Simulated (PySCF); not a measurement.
## Vibration and rotation of CmH

ROHF-CCSD(T) constants of CmH, octet, about 7.1 electrons in the 5f shell (Mulliken) (Cm ANO-RCC-VDZP, H ANO-RCC-VDZP; spin-free X2C with a Gaussian nucleus (PySCF 2.14); masses 247.0703 and 1.0078 u):

- ωe: 1480.0 cm⁻¹
- ωexe: 19.3 cm⁻¹
- Be: 4.2892 cm⁻¹
- αe: 0.0873 cm⁻¹
- D (centrifugal): 0.000144 cm⁻¹
- De to Cm (5f7 6d1 7s2) + H: 2.81 eV

Problem. Give the vibrational terms G(v) and spacings up to v = 6.

Solution. G(v) = ωe(v+½) − ωexe(v+½)².

```tsv
v	G(v) (cm⁻¹)	G(v) − G(v−1)	Bv (cm⁻¹)
0	735		4.246
1	2177	1441	4.158
2	3579	1403	4.071
3	4944	1364	3.984
4	6269	1326	3.896
5	7556	1287	3.809
6	8805	1248	3.722
```

Problem. How well does the Morse estimate ωe²/(4ωexe) reproduce De, and what is D0?

Solution. It gives 3.52 eV, 125 % of the computed De. D0 = De − G(0) = 2.81 − 0.09 = 2.72 eV.

Correlated steps freeze 34 core orbitals. Correlated levels converge slowly with the basis: in double zeta they bind strong bonds too weakly, by up to about 1 eV, and carry superposition errors of some tenths. Spin–orbit coupling is left out, which matters for elements this heavy, above all for dissociation energies. The state is the lowest single determinant that the PBE0 search found; with open d or f shells the true ground state can be another one.
